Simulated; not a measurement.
`C[S][Ti]([S]C)([S]C)[S]C`, relaxed with RKS PBE0-D4/def2-TZVP in the Gaussian-basis code of the program from a PBE-D4/def2-SVP geometry. The force threshold is 0.005 eV/Å; the program also tests the step.

The species carries charge 0 and has multiplicity 1.

Start:

```xyz
21

C     2.050   -1.909   -1.652
S     1.926   -0.125   -1.208
Ti   -0.004   -0.008   -0.001
S     0.417   -0.524    2.178
C     2.101    0.170    2.453
S    -1.523   -1.496   -0.822
C    -2.327   -0.564   -2.192
S    -0.831    2.113   -0.148
C    -1.821    2.307    1.392
H     1.190   -2.210   -2.279
H     2.073   -2.533   -0.738
H     2.995   -2.051   -2.211
H     2.117    1.251    2.214
H     2.840   -0.355    1.821
H     2.350    0.032    3.523
H    -1.577   -0.275   -2.953
H    -2.820    0.347   -1.803
H    -3.077   -1.231   -2.659
H    -2.624    1.545    1.432
H    -1.174    2.203    2.283
H    -2.280    3.314    1.373
```

```csv
step,energy (eV),largest force (eV/Å),largest move (Å)
1,-70782.3836,0.545,0.000
2,-70782.4637,0.171,0.070
3,-70782.4759,0.067,0.048
4,-70782.4796,0.029,0.085
5,-70782.4819,0.080,0.123
6,-70782.4830,0.035,0.008
7,-70782.4833,0.001,0.014
8,-70782.4835,0.007,0.029
9,-70782.4835,0.012,0.037
10,-70782.4836,0.006,0.007
11,-70782.4836,0.005,0.011
12,-70782.4837,0.003,0.018
```

End:

```xyz
21

C     2.116   -1.775   -1.755
S     1.939   -0.059   -1.176
Ti    0.000   -0.002   -0.004
S     0.345   -0.523    2.176
C     2.041    0.021    2.551
S    -1.478   -1.534   -0.785
C    -2.422   -0.691   -2.093
S    -0.804    2.106   -0.227
C    -1.736    2.447    1.299
H     1.373   -1.989   -2.521
H     1.998   -2.476   -0.931
H     3.118   -1.877   -2.173
H     2.194    1.053    2.241
H     2.759   -0.619    2.044
H     2.176   -0.054    3.630
H    -1.753   -0.221   -2.811
H    -3.072    0.064   -1.656
H    -3.022   -1.446   -2.601
H    -2.451    1.651    1.501
H    -1.052    2.541    2.140
H    -2.272    3.384    1.151
```

It took 25 s on 4 threads of an AMD EPYC 7R13 on a shared host and a share of an NVIDIA H100 80 GB, with 1.2 GiB of host memory at the peak.
